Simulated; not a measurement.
Reactions of CH7FOSi2, SMILES `CO[SiH](F)[SiH3]`.

Gas-phase electronic energies from the program, PBE0-D4/def2-TZVP geometries. CCSD(T)/CBS is the MP2 limit (def2-TZVPP, def2-QZVPP) plus CCSD(T) − MP2 in def2-TZVPP, frozen cores. This one scheme is used for every species. DFT in def2-TZVPP. B3LYP here is the variant with VWN-RPA as its local correlation; programs differ in this. For Br, Ge outer-core shells are correlated without core-valence functions, which leaves a few kJ/mol of doubt a bond. Scalar relativity is left out up to krypton. One conformer a species, not always the lowest.

```tsv
reaction	CCSD(T)/CBS(def2) (kcal/mol)
`CO[SiH](F)[SiH3]` + `N[SiH](F)Br` → `F[SiH](Br)N[SiH3]` + `CO[SiH2]F`	-15.3
`CO[SiH](F)[SiH3]` + `C=C1N[SiH2]1` → `C=C1[SiH2]N1C` + `O[SiH](F)[SiH3]`	-9.1
`CO[SiH](F)[SiH3]` + `[OH][GeH3]` → `CO[SiH](F)[O][GeH3]` + SiH₄	-36.8
`CO[SiH](F)[SiH3]` + `O[Si]O[SiH3]` → `[SiH3]O[Si]O[SiH3]` + `CO[SiH2]F`	?
`CO[SiH](F)[SiH3]` + `N[SiH2][SiH3]` → `N[SiH2][SiH](F)[SiH3]` + `CO[SiH3]`	7.2
`CO[SiH](F)[SiH3]` + `BCC(C)O` → `BCC(O)[SiH3]` + `CO[SiH](C)F`	?
`CO[SiH](F)[SiH3]` + `N[SiH](N)Cl` → `N[SiH](Cl)N[SiH3]` + `CO[SiH2]F`	-15.2
```

Problem. Fill in the missing values. (Estimate.)

Solution. The calculation gave: `CO[SiH](F)[SiH3]` + `O[Si]O[SiH3]` → `[SiH3]O[Si]O[SiH3]` + `CO[SiH2]F`: -24.9 kcal/mol; `CO[SiH](F)[SiH3]` + `BCC(C)O` → `BCC(O)[SiH3]` + `CO[SiH](C)F`: -6.2 kcal/mol.

Largest T1 diagnostic: 0.014, for `O[Si]O[SiH3]`.

Wall-clock times of runs on species here (5 to 14 atoms): PBE0-D4/def2-TZVPP single point (20 runs), 0.4 to 7.5 s each on 2 to 4 threads, plus one NVIDIA H100 GPU for one of the runs; PBE0-D4/def2-TZVP vibrational analysis (14 runs), 9 s to 5 min each on 2 to 4 threads, plus one NVIDIA H100 GPU for one of the runs. They ran on various AMD EPYC, Arm Neoverse and Intel Xeon processors (where recorded). Some hosts and some GPUs were shared with other jobs. The program was a development build.
